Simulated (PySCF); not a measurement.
Isomers of C7H15PS.

All values: PBE0/pcSseg-1 (PySCF) at GFN2-xTB geometries, gas phase, one conformer each.

(1) Rank by LUMO energy, lowest first.
A. `[CH3:1][P@H:2](=[S:3])[CH:4]1[CH2:5][CH2:6][CH2:7][CH2:8][CH2:9]1` with C1–P2–C4–C5 71°, P2–C4–C5–C6 174°, C4–C5–C6–C7 -57°, C5–C6–C7–C8 58°, C6–C7–C8–C9 -58°
B. `[CH3:1][CH2:2][C@@H:3]1[CH2:4][CH2:5][P@@:6]([CH3:7])(=[S:8])[CH2:9]1` with C1–C2–C3–C4 -177°, C2–C3–C4–C5 -174°, C3–C4–C5–P6 41°, C4–C5–P6–C7 90°, C5–P6–C9–C3 -10°
C. `[CH3:1]/[CH:2]=[CH:3]\[P:4](=[S:5])([CH2:6][CH3:7])[CH2:8][CH3:9]` with C2–C3–P4–S5 51°, C3–P4–C6–C7 -73°, C3–P4–C8–C9 180°
D. `[CH2:1]=[CH:2][CH2:3][P:4]([CH2:5][CH3:6])[CH2:7][S:8][CH3:9]` with C1–C2–C3–P4 -113°, C2–C3–P4–C5 171°, C3–P4–C5–C6 84°, C3–P4–C7–S8 176°, P4–C7–S8–C9 67°

(2) Rank by the highest Hirshfeld charge on any atom, highest value first.
A. `[CH2:1]=[CH:2][CH2:3][P:4]([CH2:5][CH3:6])[CH2:7][S:8][CH3:9]` with C1–C2–C3–P4 -113°, C2–C3–P4–C5 171°, C3–P4–C5–C6 84°, C3–P4–C7–S8 176°, P4–C7–S8–C9 67°
B. `[CH3:1][CH2:2][P@@:3]1(=[S:4])[CH2:5][C@H:6]([CH3:7])[C@H:8]1[CH3:9]` with C1–C2–P3–S4 -55°, C2–P3–C5–C6 90°, P3–C5–C6–C7 139°, C5–C6–C8–C9 -143°, C2–P3–C8–C6 -89°
C. `[CH3:1][CH2:2][CH2:3][P:4]1[CH2:5][CH2:6][S:7][CH2:8][CH2:9]1` with C1–C2–C3–P4 -177°, C2–C3–P4–C5 -176°, C3–P4–C5–C6 164°, P4–C5–C6–S7 -72°, C5–C6–S7–C8 62°, C6–S7–C8–C9 -62°
D. `[CH3:1]/[CH:2]=[CH:3]\[P@:4]([CH3:5])(=[S:6])[CH2:7][CH2:8][CH3:9]` with C2–C3–P4–C5 176°, C3–P4–C7–C8 -177°, P4–C7–C8–C9 -172°
E. `[CH3:1][CH2:2][C@@H:3]1[C@H:4]([CH:5]([CH3:6])[CH3:7])[P@@H:8]1=[S:9]` with C1–C2–C3–C4 160°, C3–C4–C5–C6 -158°

(3) Rank by the highest IAO charge on any atom, highest value first.
A. `[CH3:1][P:2]([CH3:3])(=[S:4])[CH:5]1[CH2:6][CH2:7][CH2:8][CH2:9]1` with C1–P2–C5–C6 -64°, P2–C5–C6–C7 -141°, C5–C6–C7–C8 39°, C6–C7–C8–C9 -41°, C7–C8–C9–C5 27°
B. `[CH3:1][CH:2]([CH3:3])[P:4]1[CH2:5][CH2:6][S:7][CH2:8][CH2:9]1` with C1–C2–P4–C5 -168°, C2–P4–C5–C6 163°, P4–C5–C6–S7 -72°, C5–C6–S7–C8 63°, C6–S7–C8–C9 -63°
C. `[CH3:1]/[CH:2]=[CH:3]\[P:4](=[S:5])([CH2:6][CH3:7])[CH2:8][CH3:9]` with C2–C3–P4–S5 51°, C3–P4–C6–C7 -73°, C3–P4–C8–C9 180°
D. `[CH3:1][P@H:2](=[S:3])[CH:4]1[CH2:5][CH2:6][CH2:7][CH2:8][CH2:9]1` with C1–P2–C4–C5 71°, P2–C4–C5–C6 174°, C4–C5–C6–C7 -57°, C5–C6–C7–C8 58°, C6–C7–C8–C9 -58°
E. `[CH3:1][CH2:2][C@@H:3]1[C@H:4]([CH:5]([CH3:6])[CH3:7])[P@@H:8]1=[S:9]` with C1–C2–C3–C4 160°, C3–C4–C5–C6 -158°
F. `[CH2:1]=[CH:2][CH2:3][P:4]([CH2:5][CH3:6])[CH2:7][S:8][CH3:9]` with C1–C2–C3–P4 -113°, C2–C3–P4–C5 171°, C3–P4–C5–C6 84°, C3–P4–C7–S8 176°, P4–C7–S8–C9 67°

Answers

(1) C (-0.61 eV), D (0.12 eV), A (0.70 eV), B (0.90 eV).

(2) D (+0.355 e), B (+0.337 e), E (+0.278 e), A (+0.161 e), C (+0.145 e).

(3) A (+1.092 e), C (+1.067 e), D (+0.958 e), E (+0.810 e), F (+0.472 e), B (+0.451 e).

All values together:

```tsv
SMILES	μ (D)	HOMO (eV)	LUMO (eV)	lowest IAO charge (e)	highest IAO charge (e)	lowest Hirshfeld charge (e)	highest Hirshfeld charge (e)
CCP1(=S)CCCCC1	4.52	-6.29	0.91	-0.638 (S)	+1.071 (P)	-0.320 (S)	+0.354 (P)
CC[C@@H]1CC[P@@](C)(=S)C1	5.15	-6.22	0.90	-0.651 (C)	+1.074 (P)	-0.357 (S)	+0.351 (P)
CC(C)P1CCSCC1	1.52	-6.32	0.86	-0.439 (C)	+0.451 (P)	-0.122 (C)	+0.147 (P)
CCCP1CCSCC1	1.57	-6.31	0.90	-0.441 (C)	+0.466 (P)	-0.122 (C)	+0.145 (P)
C/C=C\[P@](C)(=S)CCC	4.38	-6.21	-0.60	-0.648 (C)	+1.086 (P)	-0.321 (S)	+0.355 (P)
C[P@H](=S)C1CCCCC1	4.48	-6.44	0.70	-0.654 (C)	+0.958 (P)	-0.322 (S)	+0.328 (P)
CC[P@@](C)(=S)C1CCC1	4.46	-6.34	0.86	-0.651 (C)	+1.075 (P)	-0.311 (S)	+0.356 (P)
CC[C@@H]1[C@H](C(C)C)[P@@H]1=S	4.06	-6.29	0.22	-0.556 (S)	+0.810 (P)	-0.283 (S)	+0.278 (P)
CC[P@@]1(=S)C[C@H](C)[C@H]1C	4.83	-6.32	0.86	-0.603 (S)	+1.032 (P)	-0.330 (S)	+0.337 (P)
CP(C)(=S)C1CCCC1	4.51	-6.31	0.83	-0.651 (C)	+1.092 (P)	-0.326 (S)	+0.358 (P)
C=CCP(CC)CSC	1.19	-6.19	0.12	-0.526 (C)	+0.472 (P)	-0.126 (C)	+0.161 (P)
C/C=C\P(=S)(CC)CC	4.25	-6.25	-0.61	-0.628 (S)	+1.067 (P)	-0.298 (S)	+0.355 (P)
```

Conformers: `[CH3:1][CH2:2][P:3]1(=[S:4])[CH2:5][CH2:6][CH2:7][CH2:8][CH2:9]1` with C1–C2–P3–S4 57°, C2–P3–C5–C6 166°, P3–C5–C6–C7 -63°, C5–C6–C7–C8 65°, C6–C7–C8–C9 -65°; `[CH3:1][CH2:2][C@@H:3]1[CH2:4][CH2:5][P@@:6]([CH3:7])(=[S:8])[CH2:9]1` with C1–C2–C3–C4 -177°, C2–C3–C4–C5 -174°, C3–C4–C5–P6 41°, C4–C5–P6–C7 90°, C5–P6–C9–C3 -10°; `[CH3:1][CH:2]([CH3:3])[P:4]1[CH2:5][CH2:6][S:7][CH2:8][CH2:9]1` with C1–C2–P4–C5 -168°, C2–P4–C5–C6 163°, P4–C5–C6–S7 -72°, C5–C6–S7–C8 63°, C6–S7–C8–C9 -63°; `[CH3:1][CH2:2][CH2:3][P:4]1[CH2:5][CH2:6][S:7][CH2:8][CH2:9]1` with C1–C2–C3–P4 -177°, C2–C3–P4–C5 -176°, C3–P4–C5–C6 164°, P4–C5–C6–S7 -72°, C5–C6–S7–C8 62°, C6–S7–C8–C9 -62°; `[CH3:1]/[CH:2]=[CH:3]\[P@:4]([CH3:5])(=[S:6])[CH2:7][CH2:8][CH3:9]` with C2–C3–P4–C5 176°, C3–P4–C7–C8 -177°, P4–C7–C8–C9 -172°; `[CH3:1][P@H:2](=[S:3])[CH:4]1[CH2:5][CH2:6][CH2:7][CH2:8][CH2:9]1` with C1–P2–C4–C5 71°, P2–C4–C5–C6 174°, C4–C5–C6–C7 -57°, C5–C6–C7–C8 58°, C6–C7–C8–C9 -58°; `[CH3:1][CH2:2][P@@:3]([CH3:4])(=[S:5])[CH:6]1[CH2:7][CH2:8][CH2:9]1` with C1–C2–P3–C4 -73°, C2–P3–C6–C7 -75°, P3–C6–C7–C8 -128°, C6–C7–C8–C9 11°, C7–C8–C9–C6 -11°, P3–C6–C9–C8 127°; `[CH3:1][CH2:2][C@@H:3]1[C@H:4]([CH:5]([CH3:6])[CH3:7])[P@@H:8]1=[S:9]` with C1–C2–C3–C4 160°, C3–C4–C5–C6 -158°; `[CH3:1][CH2:2][P@@:3]1(=[S:4])[CH2:5][C@H:6]([CH3:7])[C@H:8]1[CH3:9]` with C1–C2–P3–S4 -55°, C2–P3–C5–C6 90°, P3–C5–C6–C7 139°, C5–C6–C8–C9 -143°, C2–P3–C8–C6 -89°; `[CH3:1][P:2]([CH3:3])(=[S:4])[CH:5]1[CH2:6][CH2:7][CH2:8][CH2:9]1` with C1–P2–C5–C6 -64°, P2–C5–C6–C7 -141°, C5–C6–C7–C8 39°, C6–C7–C8–C9 -41°, C7–C8–C9–C5 27°; `[CH2:1]=[CH:2][CH2:3][P:4]([CH2:5][CH3:6])[CH2:7][S:8][CH3:9]` with C1–C2–C3–P4 -113°, C2–C3–P4–C5 171°, C3–P4–C5–C6 84°, C3–P4–C7–S8 176°, P4–C7–S8–C9 67°; `[CH3:1]/[CH:2]=[CH:3]\[P:4](=[S:5])([CH2:6][CH3:7])[CH2:8][CH3:9]` with C2–C3–P4–S5 51°, C3–P4–C6–C7 -73°, C3–P4–C8–C9 180°.

Time and hardware: 12 timed runs behind this (PBE0/pcSseg-1 NMR shielding; inputs of 24 atoms) took 52 s to 3 min of wall time each (median 68 s), on one thread of various AMD EPYC and Arm Neoverse processors (where recorded). Some hosts were shared with other jobs, which can slow a run.
